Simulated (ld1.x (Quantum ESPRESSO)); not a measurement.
# How hard is this plutonium (Pu) TM potential?

plutonium, norm-conserving Troullier–Martins (Kleinman–Bylander form), made with ld1.x (Quantum ESPRESSO) 7.5 (LDA (PZ), scalar-relativistic). Core [Xe] 4f14 5d10, reference 5f6 6s2 6p6 6d0 7s1.5 7p0.5. Waves: 6s (bound): rc 1.75 bohr; 6p (bound): rc 2.00 bohr; 6d (bound, empty): rc 3.60 bohr; 5f (bound): rc 1.25 bohr. Local part: all-electron potential smoothed inside 1.90 bohr (lloc = -1). Core correction: a·sin(br)/r model core, default radius (core density twice the valence density).

Occupied shells without a wave of their own: 7p, 7s. They enter only through the test configuration that unscreens the potential, and ld1.x also counts them in the model core charge.

The pseudo-atom Hamiltonian at the reference potential is diagonalised in spherical Bessel functions j_l(qr) that vanish at 20 bohr, with q² up to the cutoff. All-electron valence levels (Ry): 6s -3.6791, 7s -0.3350, 6p -1.7155, 7p -0.1052, 6d -0.1539, 5f -0.2137.

How do the lowest levels (Ry) of each channel move with the cutoff, and are there ghosts?

| cutoff (Ry) | s #1 | s #2 | p #1 | p #2 | p #3 | d #1 | f #1 | Σ f·Δε (mRy) |
| --- | --- | --- | --- | --- | --- | --- | --- | --- |
| 8 | -3.3542 | -0.3268 | -1.6652 | -0.1040 | 0.0328 | -0.1497 | 0.0751 | 2724.1 |
| 12 | -3.5034 | -0.3325 | -1.6703 | -0.1052 | 0.0323 | -0.1538 | 0.0751 | 2386.0 |
| 21 | -3.6521 | -0.3407 | -1.7052 | -0.1061 | 0.0320 | -0.1539 | 0.0751 | 1865.9 |
| 30 | -3.6573 | -0.3415 | -1.7135 | -0.1064 | 0.0319 | -0.1539 | 0.0750 | 1803.7 |
| 40 | -3.6696 | -0.3482 | -1.7140 | -0.1065 | 0.0318 | -0.1539 | 0.0749 | 1765.2 |
| 50 | -3.6773 | -0.3517 | -1.7152 | -0.1066 | 0.0318 | -0.1539 | 0.0745 | 1735.4 |
| 70 | -3.6781 | -0.3521 | -1.7154 | -0.1066 | 0.0318 | -0.1539 | -0.0103 | 1222.8 |
| 90 | -3.6790 | -0.3523 | -1.7155 | -0.1066 | 0.0318 | -0.1539 | -0.1552 | 350.7 |
| 110 | -3.6791 | -0.3524 | -1.7155 | -0.1066 | 0.0318 | -0.1539 | -0.2035 | 60.8 |
| 160 | -3.6792 | -0.3524 | -1.7155 | -0.1066 | 0.0318 | -0.1539 | -0.2135 | 0.4 |
| 200 | -3.6792 | -0.3524 | -1.7155 | -0.1066 | 0.0318 | -0.1539 | -0.2136 | 0.3 |
| 400 | -3.6792 | -0.3524 | -1.7155 | -0.1066 | 0.0318 | -0.1539 | -0.2136 | 0.0 |

Result: no extra level below or beside the all-electron valence levels (s, p, d, f tested); 10 mRy is reached at 140 Ry and 1 mRy at 160 Ry.

ld1.x takes every shell without a wave as core, so the model core holds the 7p, 7s electrons as well and exchange and correlation see them twice. This cancels in the reference configuration, but the file is broken for other ones, and its errors say nothing about a proper core correction. Its largest configuration-test error is -1185 meV.

Time and hardware: the calculation behind this took 6 s of wall time on one thread (processor not recorded).
